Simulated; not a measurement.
Task: Neutral moscovium, [Rn] 5f14 6d10 7s2 7p3. All-electron calculation, non-relativistic Kohn-Sham, LDA (Slater exchange, Perdew-Wang correlation), spin-polarised, spherical densities, point nucleus. Program: a radial shooting solver on a logarithmic mesh with Libxc functionals. Every spin shell is full or empty, so the densities are truly spherical. Functionals are evaluated on that one density, not self-consistently. Rank these orbital-free kinetic functionals by their error against the exact value of the orbitals, and give that value: Thomas-Fermi, von Weizsacker, TF + vW, TF + vW/9, TF + vW/5, revAPBEK, Thakkar, LKT, PG1, DePristo-Kress, Ernzerhof.

Result: Exact: 43567.1 hartree. From best to worst, with 100 (|E| - |E exact|)/|E exact| (equal figures are ties): revAPBEK +0.16, DePristo-Kress -0.21, Ernzerhof -0.45, TF + vW/9 -0.63, Thakkar -0.88, TF + vW/5 +2.16, Thomas-Fermi -4.10, PG1 +10.78, LKT +13.88, TF + vW +27.20, von Weizsacker -68.70.

The run behind this took 0.58 s on one thread (processor not recorded).
